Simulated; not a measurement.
Q: Neutral thorium, 90 electrons, occupied as [Rn] 6d2 7s2. Method: scalar-relativistic Kohn-Sham, exchange-only LDA, spin-polarised, spherical densities, point nucleus; open shells are filled with parallel spins first (spin-orbit coupling, left out, can overturn this in heavy ions); computed with a radial shooting solver on a logarithmic mesh with Libxc functionals. Some entries of the table are withheld. Estimate them.

orbital  occ.  eigenvalue (hartree)  <r> (bohr)
1s down     1             -4041.628     0.01409
1s up       1             -4041.628     0.01409
2s up       1             -749.4288     0.05921
2s down     1             -749.4279     0.05921
2p up       3             -627.0765     0.05488
2p down     3             -627.0758     0.05488
3s up       1             -187.7635      0.1528
3s down     1             -187.7630      0.1528
3p up       3             -153.6249      0.1566
3p down     3             -153.6244      0.1566
3d up       5             -123.0407      0.1423
3d down     5             -123.0400      0.1423
4s up       1             -47.12692      0.3319
4s down     1             -47.12608      0.3319
4p up       3             -35.96947      0.3568
4p down     3             -35.96863      0.3568
4d up       5             -24.42202      0.3709
4d down     5             -24.42103      0.3709
4f up       7             -12.04969      0.3704
4f down     7             -12.04864      0.3704
5s up       1             -10.35542      0.6969
5s down     1             -10.35261      0.6969
5p up       3              -6.94613      0.7851
5p down     3              -6.94335      0.7851
5d up       5              -3.28947      0.9301
5d down     5              -3.28624      0.9296
6s up       1              -1.65713       1.537
6s down     1              -1.64093       1.529
6p up       3              -0.83185         (1)
6p down     3              -0.80299         (2)
7s up       1              -0.15214       4.044
7s down     1              -0.11487       4.279
6d up       2              -0.10018       3.176
6d down     0              -0.05784       3.349

A: 
(1) 6p up <r> (bohr): 1.889
(2) 6p down <r> (bohr): 1.870

Timing: the calculation behind this took 0.37 s of wall time on one thread (processor not recorded).
